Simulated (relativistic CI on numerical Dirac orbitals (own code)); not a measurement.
Computed by Dirac-Coulomb-Breit CI, orbitals from a KLI potential per configuration, model QED (radiative potential, 1s self-energy scaled to tabulated hydrogen-like ionisation energies), unscaled Slater integrals (own radial code, finite nucleus).

Configurations in the expansion (outside the closed core 1s2): 2s²2p⁴, 2s2p⁵, 2p⁶, 2s²2p³3s, 2s²2p³3p, 2s²2p³3d, 2p⁵3s, 2p⁵3p, 2p⁵3d, 2s2p⁴3s, 2s2p⁴3p, 2s2p⁴3d, 2s²2p³4s, 2s²2p³4p, 2s²2p³4d, 2s²2p³4f, 2s²2p²3s², 2s²2p²3s3p, 2s²2p³5s, 2s²2p²3s3d, 2s²2p³5p, 2s²2p²3p², 2s²2p³5d, 2s²2p³5f, 2s²2p³5g, 2s²2p²3p3d, 2s2p⁴4s, 2s2p³3s², 2s²2p²3d², 2s2p⁴4p, 2s2p⁴4d, 2s2p⁴4f, 2s2p³3s3p, 2s2p³3s3d, 2s2p³3p², 2s2p³3p3d. Levels of other configurations are missing.

At this charge energies of transitions that change n are usually good to better than 1 %, and those within a shell (Δn = 0) to a few per cent.

Outline of the computed level scheme of Es XCII. Lowest level of each configuration: 2s²2p⁴ ³P2 at 0.0 eV; 2s2p⁵ ³P°2 at 6375.4 eV; 2p⁶ ¹S0 at 12941.2 eV; 2s²2p³3s ³P°2 at 15217.0 eV; 2s²2p³3p ³D2 at 15416.9 eV; 2s²2p³3d ³D°2 at 17237.4 eV; 2s2p⁴3s ⁵P3 at 21494.1 eV; 2s2p⁴3p ³D°3 at 21702.3 eV.

Some strong electric-dipole decays among the lowest 45 levels: 2s²2p³3d ³D°3 → 2s²2p⁴ ³P2 (7.8e+15 s⁻¹); 2s²2p³3d ¹P°1 → 2s²2p⁴ ¹S0 (4.9e+15 s⁻¹); 2s²2p³3d ³D°2 → 2s²2p⁴ ³P2 (3.5e+15 s⁻¹); 2s2p⁴3p ³D°3 → 2s²2p⁴ ³P2 (1.9e+15 s⁻¹); 2s2p⁴3s ³P2 → 2s2p⁵ ³P°2 (9.8e+14 s⁻¹); 2s²2p³3s ¹D°2 → 2s²2p⁴ ¹D2 (9.7e+14 s⁻¹); 2s²2p³3s ³S°1 → 2s²2p⁴ ³P1 (9.2e+14 s⁻¹); 2s2p⁴3s ¹P1 → 2s2p⁵ ¹P°1 (9.1e+14 s⁻¹).

LS names give the leading component of a level, which can be under half, so a name can repeat, a term be missing and a line seem to break the LS rules.

Run time: the run behind this needed 4.5 s (wall time) on one thread (processor not recorded).
